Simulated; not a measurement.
CH₄OSSi (`SC1O[SiH2]1`). The species carries charge 0 and has multiplicity 1.

```xyz
8

S    -0.1357   -1.4904    1.2708
C    -0.0472    0.1331    0.5743
O    -1.0265    0.4671   -0.4714
Si    0.4918    0.3774   -1.1379
H    -1.2116   -1.2909    2.0558
H     0.0377    0.9296    1.3095
H     1.1053    1.6456   -1.5839
H     0.7861   -0.7715   -2.0172
```

**Question.** List the harmonic frequencies (cm⁻¹, unscaled) at PBE0-D4/def2-TZVP. (Best estimate.)

**Answer.** Computed: 194, 280, 365, 486, 615, 650, 710, 766, 823, 916, 948, 1039, 1107, 1259, 2263, 2283, 2670, 3141.

**Question.** Is this a minimum?

**Answer.** Yes, all 18 modes are real.

**Question.** Give the ideal-gas thermochemistry at 298.15 K and 1 bar (rigid rotor, harmonic oscillator; point group C1, symmetry number 1).

**Answer.** Zero-point energy 122.7 kJ/mol; H(298) − E = 138.7 kJ/mol; entropy 304.0 J/(mol·K), of which translation 165.3, rotation 107.5, vibration 31.2; G(298) − E = 48.1 kJ/mol.

**Question.** And at 400, 500, 600, 800 and 1000 K?

**Answer.** 
```json
{"T (K)": "400", "H − E (kJ/mol)": "148.2", "S (J/mol/K)": "331.3", "G − E (kJ/mol)": "15.7"}
{"T (K)": "500", "H − E (kJ/mol)": "159.1", "S (J/mol/K)": "355.6", "G − E (kJ/mol)": "-18.7"}
{"T (K)": "600", "H − E (kJ/mol)": "171.2", "S (J/mol/K)": "377.6", "G − E (kJ/mol)": "-55.4"}
{"T (K)": "800", "H − E (kJ/mol)": "197.8", "S (J/mol/K)": "415.8", "G − E (kJ/mol)": "-134.8"}
{"T (K)": "1000", "H − E (kJ/mol)": "226.9", "S (J/mol/K)": "448.2", "G − E (kJ/mol)": "-221.3"}
```

Wall times of runs on this molecule (8 atoms): PBE0-D4/def2-TZVP relaxation, 25 s; PBE0-D4/def2-TZVP vibrational analysis, 1.7 min. They ran on 2 threads of Arm Neoverse V2. The hosts were shared with other jobs. The program was a development build.
